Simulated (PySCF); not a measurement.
Consider `C[SiH2]C#C[Si@H](Cl)C(C)C` (C6H13ClSi2). Numbering: `[CH3:1][SiH2:2][C:3]#[C:4][Si@H:5]([Cl:6])[CH:7]([CH3:8])[CH3:9]`

Energies: PBE0-D3(BJ)/ma-def2-SVP (PySCF, density fitting, integration grid level 2) on GFN2-xTB structures. Zero-point and thermal terms (298.15 K, 1 bar) come from unscaled GFN2-xTB harmonic frequencies, with soft modes damped to free rotors in the entropy.

(1) What are the vertical and the adiabatic ionisation energy for forming the radical cation?

(2) Where does the unpaired spin of the relaxed radical cation sit?

(3) What oxidation potential follows in THF (IEF-PCM), given that Fc+/Fc comes at 4.68 V absolute with this functional and basis?

(4) How far is −ε(HOMO) from the vertical value by ΔSCF?

Answers

(1) 9.57 eV vertical and 9.12 eV adiabatic, the latter with zero-point energy.

(2) C7 (methine carbon) 0.43, C3 (alkyne carbon) 0.15, Si5 (silicon) 0.08 (intrinsic atomic orbital populations).

(3) In the gas phase ΔG of oxidation is 9.099 eV, and solvation is -9.8 kJ/mol for the parent and -169.3 kJ/mol for the product, so the absolute potential is 7.45 V, or 2.77 V against Fc+/Fc. Fc+/Fc in THF, 4.68 V, is PBE0-D3(BJ)/ma-def2-SVP on PBE0-D3(BJ)/def2-SVP structures with GFN2-xTB thermal terms. Benchmark calculations put it near 5.0 V in acetonitrile and DMSO, so it is about 0.3 V low, and the value against it can read up to that much too high. The solvent is electrostatics only, on gas-phase structures; the absolute scale refers to an electron at rest in vacuum.

(4) −ε(HOMO) = 7.99 eV, which is 1.58 eV below the ΔSCF value.

Known limits: ma-def2-SVP is a small basis, whose errors can reach tens of kJ/mol; spin-orbit coupling is left out of the energies, which matters for open shells on the heavier atoms.

The PySCF run behind this (22 atoms in its input) took 12 min (wall time) on one thread of Arm Neoverse V2, with a peak memory of 1.1 GiB. The host was shared with other jobs.
